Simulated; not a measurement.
Sg I, configuration [Rn] 5f14 6d4 7s2.

All-electron calculation, scalar-relativistic Kohn-Sham, PBE, spin-polarised, spherical densities, point nucleus; open shells are filled with parallel spins first (spin-orbit coupling, left out, can overturn this in heavy ions). Program: a radial shooting solver on a logarithmic mesh with Libxc functionals.

Energy parts (eV):
| part | energy |
|---|---|
| total | -1102994.75 |
| kinetic | 1412525.86 |
| electron-nucleus | -2898259.04 |
| Hartree | 399483.10 |
| exchange-correlation | -16744.68 |

Orbitals (lengths in bohr, moments of r in powers of bohr; <r^-3> diverges for s and p1/2):
orbital  occ.  eigenvalue (eV)       <r^4>  <r^-3>
1s down     1        -166534.6   8.657e-08       -
1s up       1        -166534.6   8.657e-08       -
2s up       1        -33011.36  0.00001096       -
2s down     1        -33011.28  0.00001096       -
2p up       3        -25597.53  0.00001217   89420
2p down     3        -25597.47  0.00001217   89430
3s up       1        -8698.560   0.0003881       -
3s down     1        -8698.541   0.0003880       -
3p up       3        -6706.203   0.0005382   22980
3p down     3        -6706.184   0.0005381   22980
3d up       5        -5378.262   0.0004272    2178
3d down     5        -5378.217   0.0004272    2178
4s up       1        -2399.536    0.007362       -
4s down     1        -2399.481    0.007362       -
4p up       3        -1754.627     0.01138    6500
4p down     3        -1754.578     0.01138    6500
4d up       5        -1248.544     0.01388   576.0
4d down     5        -1248.483     0.01388   576.0
4f up       7        -757.1669     0.01323   134.5
4f down     7        -757.1111     0.01323   134.5
5s up       1        -581.7857      0.1127       -
5s down     1        -581.6475      0.1127       -
5p up       3        -371.5743      0.2007    1766
5p down     3        -371.4605      0.2007    1765
5d up       5        -192.8488      0.3665   134.4
5d down     5        -192.7410      0.3654   134.5
6s up       1         -91.2255       2.420       -
6s down     1         -90.4964       2.363       -
6p up       3         -40.6568       6.841   288.7
6p down     3         -39.1348       6.601   297.4
5f up       7         -29.4689       1.502   19.63
5f down     7         -29.0977       1.427   19.83
7s up       1          -7.5185       149.6       -
7s down     1          -5.7130       195.1       -
6d up       4          -4.3539       83.90   8.856
6d down     0          -2.3008       136.9   8.423
7p up       0          -1.4073        1429   16.02

The highest occupied level is 6d up at -4.354 eV. Summed over all electrons, <r^2> = 85.23 bohr^2, which gives a Langevin (diamagnetic) susceptibility term of -67.5 x 10^-6 cm^3/mol.

Run time: the run behind this took 0.49 s on one thread (processor not recorded).
